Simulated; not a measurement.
Question: These are the eigenvalues of the occupied orbitals of an atom or ion with whole-number occupations (eV). Calculated with a radial shooting solver on a logarithmic mesh with Libxc functionals: scalar-relativistic Kohn-Sham, PBEsol, spin-polarised, spherical densities, finite nucleus; Fermi nuclear charge, rms radius of each element as measured or else 0.836 A^(1/3) + 0.57 fm.

| orbital | eigenvalue |
|---|---|
| 1s up | -95867.98 |
| 1s down | -95867.96 |
| 2s up | -17417.06 |
| 2s down | -17417.05 |
| 2p up | -14828.33 |
| 2p down | -14828.31 |
| 3s up | -4281.736 |
| 3s down | -4281.719 |
| 3p up | -3546.903 |
| 3p down | -3546.884 |
| 3d up | -2829.532 |
| 3d down | -2829.514 |
| 4s up | -1040.502 |
| 4s down | -1040.475 |
| 4p up | -799.7001 |
| 4p down | -799.6706 |
| 4d up | -531.0436 |
| 4d down | -531.0107 |
| 4f up | -237.0591 |
| 4f down | -237.0227 |
| 5s up | -228.5901 |
| 5s down | -228.5137 |
| 5p up | -158.9539 |
| 5p down | -158.8704 |
| 5d up | -81.4423 |
| 5d down | -81.2365 |
| 6s up | -58.4096 |
| 6s down | -57.4575 |
| 6p up | -42.6203 |

Which element is it, and in what charge state? The configuration may be excited. Open shells, if any, are filled with parallel spins first.

Answer: Z = 85, astatine, charge +4: At4+ in [Hg] 6p1. The list shows which subshells hold electrons but not how many an open one holds; the 1s level, -3523.1 hartree, gives Z - s = 83.9 by -(Z - s)^2/2, which with screening and relativity narrows Z to a few neighbours, and the depths of the outer levels then fix element, charge and occupations together.

The calculation behind this took 0.28 s (wall time) on one thread (processor not recorded).
